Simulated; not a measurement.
Q: Charge is removed step by step from the 5p3/2 level of neutral samarium, starting from [Kr] 4d10 4f6 5s2 5p(1/2: 2, 3/2: 4) 6s2. Code: a radial shooting solver on a logarithmic mesh with Libxc functionals. Model: Dirac Kohn-Sham, LDA (Slater exchange, Perdew-Wang correlation), spin-unpolarised, spherical densities, finite nucleus; open shells fill j = l - 1/2 first; Fermi nuclear charge, rms radius 5.0819 fm. At the starting occupation the eigenvalue is -22.201 eV. Estimate the energy to remove one whole electron from this level, the eigenvalue at the end, and how far E(n) bends from a straight line.

A: Delta-SCF 27.149 eV; final eigenvalue -32.363 eV; the deviation from the straight line is -1.273 eV at 0.5 electron removed, the largest on the grid computed. Slater's transition state (half an electron removed) gives 27.084 eV. Integrating minus the eigenvalue over the occupation (Janak's theorem) gives 27.149 eV. The mean slope of the eigenvalue, de/dn, is 10.2 eV per electron.

Timing: 9 timed runs behind this took 0.15 to 0.16 s of wall time each (median 0.15 s), on one thread (processor not recorded).
